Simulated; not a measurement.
The numbers below are computed, except where a source is named.
Ce IV, configuration [Xe] 4f1 (the NIST ground configuration). Level of theory: Dirac Kohn-Sham, exchange-only LDA, spin-unpolarised, spherical densities, point nucleus; open shells fill j = l - 1/2 first (a radial shooting solver on a logarithmic mesh with Libxc functionals).

Normalised radial functions P(r) = r R(r) (large component), r in bohr:

```
   r/bohr * 4d5/2, o 4f7/2 (the largest magnitude, 1.27, reaches the edge; | marks zero, & curves that meet)
0.0008655                             &
 0.001145                             &
 0.001515                             &
 0.001989                             &
 0.002632                             &
 0.003482                             &
 0.004607                             &
 0.006096                             &
 0.008066                             &
  0.01059                             &
  0.01401                             &
  0.01853                             &
  0.02452                             o*
  0.03245                             o*
  0.04293                             o *
  0.05635                             o   *
  0.07456                             o      *
  0.09865                             |o         *
   0.1305                             | o           *
   0.1727                             |   o          *
   0.2285                             |     o    *
   0.2999                             |*        o
   0.3969                *            |              o
   0.5251     *                       |                  o
   0.6948  *                          |                   o
   0.9193        *                    |                  o
    1.207                 *           |               o
    1.597                        *    |           o
    2.112                            *|      o
    2.795                             *   o
    3.698                             *o
    4.893                             &
```

4d5/2: eigenvalue -130.61 eV, 1 radial node at r = 0.309 bohr, <r> = 0.749 bohr, 90 % of the charge inside 1.13 bohr. 4f7/2 (empty): eigenvalue -27.026 eV, 0 radial nodes, <r> = 1.07 bohr, 90 % of the charge inside 1.83 bohr.

Run time: the run behind this needed 0.14 s of wall time on one thread (processor not recorded).
